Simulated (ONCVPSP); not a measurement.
**Transferability test, ONCV potential for uranium**

| Item | Value |
| --- | --- |
| Element | U |
| Generator | ONCVPSP 4.0.1 |
| Type | optimised norm-conserving Vanderbilt (ONCV) |
| Functional | PBE |
| Relativity | scalar-relativistic |
| Frozen core | [Rn] |
| Valence charge | 6 |
| Reference configuration | 5f3 6d1 7s2 |
| Partial waves | 7s: rc 3.85 bohr, ncon 4, nbas 9, qcut 1.4 1/bohr, 2 projectors, debl 3.7 Ha; p scattering state at 0.02 Ha: rc 4.05 bohr, ncon 5, nbas 8, qcut 2.1 1/bohr, 2 projectors, debl 1.4 Ha; 6d: rc 3.35 bohr, ncon 4, nbas 9, qcut 3.9 1/bohr, 2 projectors, debl 2.6 Ha; 5f: rc 1.45 bohr, ncon 4, nbas 9, qcut 12.3 1/bohr, 2 projectors, debl 1.8 Ha |
| Local potential | polynomial inside 1.20 bohr (lpopt 5, dvloc0 0 Ha) |
| Core correction | Teter function, fcfact 4.5, rcfact 1.1 |

In the p channel the program set the typed energies aside and used 0.050, 1.450 Ha.

Energies are relative to the spin-unpolarised reference configuration 5f3 6d1 7s2; without spin polarisation the order of configurations can differ from experiment. Not all tests gave a result: 1 of 4 tests not solved or not reliable.

```tsv
valence configuration	charge	ΔE all-electron (eV)	error AE − PS (meV)
5f3 6d1 7s1	+1	6.706	-20
5f3 6d1 7s0	+2	18.754	+68
5f3 6d1 7s0 7p1	+1	10.705	-16
```

Levels in the configuration 5f3 6d1 7s1:

```json
{"level": "5f", "all-electron (eV)": "-9.377", "pseudo (eV)": "-9.504"}
{"level": "6d", "all-electron (eV)": "-7.874", "pseudo (eV)": "-7.938"}
{"level": "7s", "all-electron (eV)": "-9.290", "pseudo (eV)": "-9.301"}
```

Note: ghosts flagged at negative energy: s at -242.3 eV, s at -17.8 eV, p at -171.3 eV (a further GHOST(-) flag falls on a real empty level of the atom); GHOST(+) flagged for p at 21.0 eV, d at 77.7 eV. A true bound ghost makes a file unfit for plane-wave use.

Timing: the ONCVPSP run behind this took 12 s (wall time) on one thread (processor not recorded).
